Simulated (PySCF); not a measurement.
## Vertical ionisation of several complexes

Computed with PySCF 2.14.0, PBE0, def2-SVP on the ligands and scalar-relativistic core potentials on the metal (def2; Stuttgart 1997 for actinides; CRENBL for Ra), no spin-orbit coupling, vacuum. One electron is taken off at the relaxed geometry; the lower of the one or two spin states computed is given. Charges are Mulliken's.

```json
{"compound": "[LaCl2]+", "state": "singlet", "point group": "C2v", "M–first ligand (Å)": "2.507", "ionisation energy (eV)": "15.60", "−ε(HOMO) (eV)": "13.40", "state after": "doublet", "change of charge on M (e)": "0.31", "spin on M after (e)": "-0.11"}
{"compound": "[HfF3(NH3)]+", "state": "singlet", "point group": "C3v", "M–first ligand (Å)": "1.878", "ionisation energy (eV)": "19.23", "−ε(HOMO) (eV)": "16.80", "state after": "doublet", "change of charge on M (e)": "0.21", "spin on M after (e)": "-0.11"}
{"compound": "[Tl(NC)2]+", "state": "singlet", "point group": "D∞h", "M–first ligand (Å)": "1.978", "ionisation energy (eV)": "15.95", "−ε(HOMO) (eV)": "14.08", "state after": "doublet", "change of charge on M (e)": "0.20", "spin on M after (e)": "-0.11"}
{"compound": "[PbOF]+", "state": "singlet", "point group": "C∞v", "M–first ligand (Å)": "1.902", "ionisation energy (eV)": "17.91", "−ε(HOMO) (eV)": "15.90", "state after": "doublet", "change of charge on M (e)": "0.44", "spin on M after (e)": "-0.01"}
{"compound": "[HfSF]+", "state": "singlet", "point group": "Cs", "M–first ligand (Å)": "2.159", "ionisation energy (eV)": "15.42", "−ε(HOMO) (eV)": "13.05", "state after": "doublet", "change of charge on M (e)": "0.44", "spin on M after (e)": "0.03"}
```

Q: What follows for compound [La(BH4)2]+, state singlet, point group C2, M–first ligand (Å) 2.274?

A: ionisation energy (eV): 15.65, −ε(HOMO) (eV): 13.62, state after: doublet, change of charge on M (e): 0.19, spin on M after (e): 0.00.

One start shape was tried for each compound. Distances are means of the shortest metal–ligand contacts. Open shells may have lower solutions than those found. Ligands: NC cyanide bound by N.

Timing: 18 timed runs behind this (inputs of 3 to 11 atoms) took 0.6 to 72 s of wall time each (median 5.6 s), on 2 threads of various Arm Neoverse and Intel Xeon processors. The hosts were shared with other jobs, which can slow a run.
